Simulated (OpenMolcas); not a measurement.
**Cm4+: effect of the metal basis and ligand basis**

Cm4+ with 6 ligands (bromide) in octahedral coordination (Oh) at 2.76 Å. A charge of +0.333 e stands 3.2 Å behind each ligand.

```yaml
Program: OpenMolcas 26.06
Method: CASSCF
Spin-orbit_coupling: RASSI with atomic mean-field integrals over the reference wave functions
```

Fixed: active space 6 electrons in 7 orbitals (5f), DKH2 Hamiltonian.

States (labels of O, the rotations of Oh). Energies in cm-1 above the lowest state or level, χT in cm3 K/mol; under a threefold ground state the first gap can be a small split of the lowest multiplet, not the spin-orbit step.

```tsv
Run	Metal basis	Ligand basis	Ground state	First state of that spin	First gap with spin-orbit (degeneracies)	χT at 300 K	Cost
A	ANO-RCC-VDZP	ANO-RCC-VDZP	7T1	7T2 1682	2561 (1, 3)	0.199	roughly 5 core-minutes
B	ANO-RCC-VTZP	ANO-RCC-VTZP	7T1	7T2 1666	2494 (1, 3)	0.206	roughly 12 core-minutes
```

Costs are those of the RASSCF and RASSI steps.

High states are left out of the spin-orbit mixing, so the order of close 5f levels may be wrong. Without dynamic correlation the ligand-field splitting of an f shell can come out too small, at times by half. No measured value stands beside these numbers; the geometry was imposed, not optimised, and the real ion may take another.

Hardware for the timed runs behind this: one thread of Arm Neoverse V1 or Arm Neoverse V2. The hosts were shared with other jobs.
